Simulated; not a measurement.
The numbers below are computed, except where a source is named.
All-electron atom: Re in [Xe] 4f14 5d5 6s2 (the NIST ground configuration). Level of theory: scalar-relativistic Kohn-Sham, r2SCAN, spin-polarised, spherical densities, finite nucleus; open shells are filled with parallel spins first (spin-orbit coupling, left out, can overturn this in heavy ions); meta-GGA in the generalised Kohn-Sham scheme; Fermi nuclear charge, rms radius 5.3698 fm (a radial shooting solver on a logarithmic mesh with Libxc functionals).

Radial electron density D(r) = 4 pi r^2 rho(r):

r (bohr),D(r) (e/bohr),spin D(r)
0.002381,28.37,0.000206
0.002794,34.83,0.000245
0.003279,42.31,0.000286
0.003848,50.74,0.000323
0.004516,59.96,0.000349
0.005299,69.64,0.000352
0.006169,78.81,0.000318
0.007239,87.81,0.000220
0.008496,95.33,0.0000248
0.00997,100.6,-0.000305
0.0117,102.9,-0.000807
0.01373,102.1,-0.00151
0.01611,98.78,-0.00239
0.01891,94.45,-0.00331
0.02219,91.44,-0.00396
0.02583,92.14,-0.00370
0.03031,98.37,-0.00134
0.03557,110.1,0.00515
0.04174,124.2,0.0186
0.04899,135.5,0.0424
0.05749,138.5,0.0796
0.06746,131.3,0.131
0.07917,118.1,0.190
0.0929,107.9,0.243
0.1082,108.0,0.266
0.1269,117.8,0.238
0.1489,126.9,0.149
0.1748,122.1,0.0305
0.2051,101.3,-0.0431
0.2407,77.11,0.00677
0.2825,65.67,0.194
0.3315,70.32,0.417
0.389,78.33,0.495
0.4528,76.17,0.350
0.5314,61.64,0.0689
0.6236,43.13,-0.0721
0.7318,29.13,0.196
0.8588,21.51,0.931
1.008,17.31,1.91
1.183,13.67,2.78
1.388,9.922,3.21
1.629,6.666,3.10
1.896,4.461,2.61
2.225,2.990,1.90
2.611,2.047,1.20
3.064,1.364,0.634
3.596,0.8376,0.257
4.22,0.4546,0.0600
4.952,0.2112,-0.00974
5.811,0.08151,-0.0177
6.819,0.02539,-0.00964
7.939,0.006710,-0.00350
9.316,0.001270,-0.000825
10.93,0.0001775,-0.000134

D(r) has 4 maxima, at r = 0.0122, 0.0557, 0.155, 0.408 bohr, and minima at 0.0235, 0.0998, 0.289 bohr, inside which lie 1.90, 11.03, 29.91 electrons.

The calculation behind this took 0.32 s of wall time on one thread (processor not recorded).
